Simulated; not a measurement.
Reactions of BrFGaH3Sn (`[F][Ga]([Br])[SnH3]`).

Calculated with an electronic-structure code (gas phase, PBE0-D4/def2-TZVP geometries, no zero-point term in ΔE). CBS: MP2 limit from def2 TZ/QZ plus the TZ coupled-cluster correction, frozen cores. This one scheme is used for every species. DFT in def2-TZVPP. No spin–orbit coupling; open shells (•) take unrestricted orbitals. Elements past krypton have def2 core potentials. For Br, Ga, Sn outer-core shells are correlated without core-valence functions, which leaves a few kJ/mol of doubt a bond. Scalar relativity is left out up to krypton. Each species was taken in one conformer, which may not be the lowest.

```tsv
reaction	CCSD(T)/CBS(def2) (eV)
`[F][Ga]([Br])[SnH3]` + `CN(C)[SiH2]S` → `C[N](C)[Ga]([F])[Br]` + `S[SiH2][SnH3]`	0.60
`[F][Ga]([Br])[SnH3]` + `OCO` → `OC[O][SnH3]` + `[F][GaH][Br]`	0.63
`[F][Ga]([Br])[SnH3]` + HCl → `[Cl][SnH3]` + `[F][GaH][Br]`	-0.22
`[F][Ga]([Br])[SnH3]` + H₂O → `[OH][SnH3]` + `[F][GaH][Br]`	?
`[F][Ga]([Br])[SnH3]` → `[F][Ga][Br]`• + `[SnH3]`•	?
`[F][Ga]([Br])[SnH3]` + H–F → `[F][Ga]([F])[Br]` + `[SnH4]`	0.13
`[F][Ga]([Br])[SnH3]` + `C[SiH3]` → `[F][GaH][Br]` + `[SiH3][CH2][SnH3]`	0.82
`[F][Ga]([Br])[SnH3]` + `O[SiH3]` → `[SiH3][O][SnH3]` + `[F][GaH][Br]`	?
`[F][Ga]([Br])[SnH3]` + `OCS` → `SC[O][SnH3]` + `[F][GaH][Br]`	0.32
`[F][Ga]([Br])[SnH3]` + `C=CCO[SiH3]` → `[SiH3]O[CH2][SnH3]` + `C=[CH][Ga]([F])[Br]`	0.74
```

**Question.** Fill in the missing values. (An estimate is asked.)

**Answer.** Computed: `[F][Ga]([Br])[SnH3]` + H₂O → `[OH][SnH3]` + `[F][GaH][Br]`: +0.60 eV; `[F][Ga]([Br])[SnH3]` → `[F][Ga][Br]`• + `[SnH3]`•: +3.00 eV; `[F][Ga]([Br])[SnH3]` + `O[SiH3]` → `[SiH3][O][SnH3]` + `[F][GaH][Br]`: +0.34 eV.

Largest T1 diagnostic: 0.015, for `[SnH3]`•.

Wall times of runs on species here (2 to 14 atoms): PBE0-D4/def2-TZVPP single point (25 runs), 0.15 to 6.5 s each on 2 to 4 threads, plus one NVIDIA H100 GPU for one of the runs; PBE0-D4/def2-TZVP vibrational analysis (21 runs), 0.8 s to 3.3 min each on 2 to 4 threads, plus one NVIDIA H100 GPU for one of the runs. They ran on various AMD EPYC, Arm Neoverse and Intel Xeon processors (where recorded). Some hosts and some GPUs were shared with other jobs. The program was a development build.
